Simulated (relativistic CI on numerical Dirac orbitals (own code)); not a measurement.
## Ac II: sensitivity of the levels to the model

Base calculation: Dirac-Coulomb-Breit CI, KLI orbitals optimised for each configuration, model QED (radiative potential, 1s self-energy scaled to tabulated hydrogen-like ionisation energies), valence Slater integrals scaled by 0.85, P86 correlation energy added to each configuration.

Configuration list (outside the closed core [Rn]): 7s2, 7s 6d, 6d2, 7s 7p, 6d 7p, 7s 5f, 7p2, 7s 7d, 5f 6d, 5f2, 6d 7d, 7s 8s, 5f 7p, 6d 6f, 7d2, 7s 8p. Levels of other configurations are missing.

The lowest level and the first level of each name with at least 55 % of one term (blank where a level has no safe partner in the second run):

| Level | Base (cm⁻¹) | Shift (cm⁻¹) |
| --- | --- | --- |
| 7s2 1S_0 | 0.0 | 0.0 |
| 7s 6d 3D_1 | 4692.1 | -333.1 |
| 7s 6d 3D_2 | 5032.7 | -305.2 |
| 7s 6d 3D_3 | 6316.0 | -278.0 |
| 7s 6d 1D_2 | 8143.3 | -253.5 |
| 6d2 3F_2 | 12565.3 | -130.3 |
| 6d2 3F_3 | 13601.2 | -126.4 |
| 6d2 3F_4 | 14825.9 | -146.3 |
| 6d2 3P_0 | 16907.5 | -473.6 |
| 6d2 3P_1 | 17646.5 | -493.8 |
| 6d2 3P_2 | 18037.6 | -556.5 |
| 7s 7p 3P°_0 | 19205.9 | -7.3 |
| 6d2 1G_4 | 20033.1 | -739.4 |
| 7s 7p 3P°_1 | 20549.0 | -74.5 |

For a near-neutral ion this model can misplace configurations by up to about 10,000 cm⁻¹ (more where the count of f electrons changes) and terms by 10 to 25 % of their spread. Rates follow the energies as ν³ (E1, M1) or ν⁵ (E2), so they and the lifetimes can be off by large factors. The fine structure of a lone outer electron comes out too small, for d and f at times inverted, and misplaced configurations move strength between like terms. 20 of the 24 excited levels that our extract of the measured tables holds in this range could be paired (the sources list more); they are missed by 1665 cm⁻¹ on average and 9067 at most, and levels without a partner can miss by more.

Question: One thing was changed in a second run, which moved the levels as shown. Which?
A. valence Slater integrals scaled by 0.75
B. non-relativistic limit
C. QED terms removed
D. configuration mixing switched off
E. Slater integrals left unscaled
F. Breit term removed

Answer: A. Valence Slater integrals scaled by 0.75. Scaling acts on the splittings between terms and on the mixing, and leaves the fine structure of pure LS terms nearly alone; in jj coupling it moves the levels of one term differently.

LS names give the leading component of a level, which can be under half, so a name can repeat, a term be missing and a line seem to break the LS rules.

Time and hardware: two timed runs behind this took 3.8 s of wall time each, on one thread (processor not recorded).
